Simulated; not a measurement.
A set of 12 reactions (ligand exchange), with CCSD(T)/CBS values in kJ/mol:

```
                                                                         reaction      ΔE
                           `O[SiH](Cl)[SiH2]Cl` + H–F → `O[SiH](Cl)[SiH2]F` + HCl   -22.4
     `O=C=[N][Ge]([Cl])([Cl])[Cl]` + H₂Se → `[Cl][Ge]([Cl])([Cl])[SeH]` + `N=C=O`   -20.1
            `[SiH3]/C=C/[SiH2]Cl` + `CNC(C)C` → `CC(C)N(C)[SiH2]Cl` + `C=C[SiH3]`   -62.4
       `O=C=[N][Ge]([Cl])([Cl])[Cl]` + HCl → `[Cl][Ge]([Cl])([Cl])[Cl]` + `N=C=O`   -21.5
    `[SiH3]/C=C/[SiH2]Cl` + `S[SiH](Cl)Cl` → `Cl[SiH2]S[SiH](Cl)Cl` + `C=C[SiH3]`   -60.4
`O=C=[N][Ge]([Cl])([Cl])[Cl]` + `CCNC` → `CC[N](C)[Ge]([Cl])([Cl])[Cl]` + `N=C=O`     9.4
                          `NB(O[SiH3])O[SiH3]` + H₂S → `NB(S)O[SiH3]` + `O[SiH3]`    66.4
                          `NB(O[SiH3])O[SiH3]` + NH₃ → `NB(N)O[SiH3]` + `O[SiH3]`    42.9
    `CC(C)[NH][Ti]([Cl])([Cl])[Cl]` + H₂S → `[SH][Ti]([Cl])([Cl])[Cl]` + `CC(C)N`    10.7
                `[SiH3]/C=C/[SiH2]Cl` + `OB(O)F` → `OB(F)O[SiH3]` + `C=C[SiH2]Cl`   -89.7
  `CC(C)[NH][Ti]([Cl])([Cl])[Cl]` + CH₃OH → `C[O][Ti]([Cl])([Cl])[Cl]` + `CC(C)N`   -50.6
      `[SiH3]/C=C/[SiH2]Cl` + `CO[SiH](O)O` → `CO[SiH](O)O[SiH3]` + `C=C[SiH2]Cl`  -105.0
```

Gas-phase electronic energies from the program, PBE0-D4/def2-TZVP geometries. CBS: MP2 limit from def2 TZ/QZ plus the TZ coupled-cluster correction, frozen cores. This one scheme is used for every species. Double bonds are as drawn, so ΔE can hold a change between cis and trans. Functionals use def2-TZVPP. B3LYP here is the variant with VWN-RPA as its local correlation; programs differ in this. For Ge, Se, Ti outer-core shells are correlated without core-valence functions, which leaves a few kJ/mol of doubt a bond. Scalar relativity is left out up to krypton. One conformer a species, not always the lowest.

Task: Give the mean, mean absolute and largest difference (level minus CCSD(T)/CBS, kJ/mol) for: r2SCAN-D4, ωB97M-V, PBE, r2SCAN, PBE0, B3LYP, HF/def2-TZVPP, CCSD/def2-TZVPP, CCSD(T)/def2-TZVPP, HF/def2-QZVPP, MP2/def2-QZVPP, SCS-MP2/def2-QZVPP, HF/CBS(def2), MP2/CBS(def2). (An estimate is asked.)

Result: Computed: 
```csv
level,mean,mean absolute,largest
r2SCAN-D4,-2.9,4.7,-13.4
ωB97M-V,-1.4,2.5,-9.1
PBE,-2.8,11.9,-20.4
r2SCAN,-3.3,6.0,-16.4
PBE0,-1.6,9.0,-16.8
B3LYP,-3.3,9.2,-24.0
HF/def2-TZVPP,-0.2,15.9,34.1
CCSD/def2-TZVPP,1.5,5.3,9.6
CCSD(T)/def2-TZVPP,1.2,3.2,7.8
HF/def2-QZVPP,-0.5,16.7,34.5
MP2/def2-QZVPP,-1.2,2.4,-5.4
SCS-MP2/def2-QZVPP,-0.7,3.0,-5.4
HF/CBS(def2),-0.6,16.8,34.5
MP2/CBS(def2),-1.6,3.4,-6.0
```

The largest T1 diagnostic in the set is 0.026, for `[SH][Ti]([Cl])([Cl])[Cl]` (customary mark 0.02).

CCSD(T)/CBS is a level of theory with its own doubt, and the functionals carry their triple-zeta basis error, so these figures describe this set and don't rank the functionals.

Wall-clock times of runs on species here (2 to 19 atoms): PBE0-D4/def2-TZVPP single point (33 runs), 0.15 to 12 s each on 2 to 8 threads, plus one NVIDIA H100 GPU for 5 of the runs; B97M-V/def2-TZVPP single point (31 runs), 0.45 to 19 s each on 2 to 8 threads, plus one NVIDIA H100 GPU for 3 of the runs; CCSD(T)/def2-QZVPP single point (7 runs), 0.75 to 87 s each on 2 threads; MP2/def2-QZVPP single point (26 runs), 2.4 to 42 s each on 2 to 8 threads, plus one NVIDIA H100 GPU for 6 of the runs; PBE0-D4/def2-TZVP relaxation (33 runs), 0.6 s to 2.2 min each on 2 to 8 threads, plus one NVIDIA H100 GPU for 6 of the runs; PBE0-D4/def2-TZVP vibrational analysis (30 runs), 1.2 s to 4.6 min each on 2 to 8 threads, plus one NVIDIA H100 GPU for 3 of the runs. They ran on various AMD EPYC, Arm Neoverse and Intel Xeon processors (where recorded). Some hosts and some GPUs were shared with other jobs. The program was a development build.
